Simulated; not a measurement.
Values are calculated unless marked as measured or tabulated.
Species: Ar2+. Configuration: [He] 2s2 2p5 3s2 3p5 (not the ground configuration).

Level of theory: non-relativistic Kohn-Sham, PBE, spin-unpolarised, spherical densities, point nucleus (a radial shooting solver on a logarithmic mesh with Libxc functionals).

Energy parts (eV):
part                      energy
total                 -14068.599
kinetic                14053.751
electron-nucleus      -32841.426
Hartree                 5500.288
exchange-correlation    -781.213

Orbitals (lengths in bohr, moments of r in powers of bohr; <r^-3> diverges for s and p1/2):
orbital  occ.  eigenvalue (eV)      <r^4>  <r^-3>     <r^2>   <1/r>
1s          2        -3179.899  0.0002553       -  0.009970   17.55
2s          2        -349.4623    0.06875       -    0.1971   3.600
2p          5        -287.2392    0.05714   131.6    0.1659   3.526
3s          2         -54.0334      5.629       -     1.874   1.092
3p          5         -38.6859      8.524   14.44     2.232  0.9861
3d          0         -16.4347      32.55  0.9980     3.922  0.7267
4s          0         -13.5805      257.6       -     13.22  0.3872

The highest occupied level is 3p at -38.686 eV. The density falls to 0.001 e/bohr^3 at r = 3.12 bohr. Summed over all electrons, <r^2> = 16.15 bohr^2, which gives a Langevin (diamagnetic) susceptibility term of -12.8 x 10^-6 cm^3/mol.

Timing: the run behind this took 0.06 s of wall time on one thread (processor not recorded).
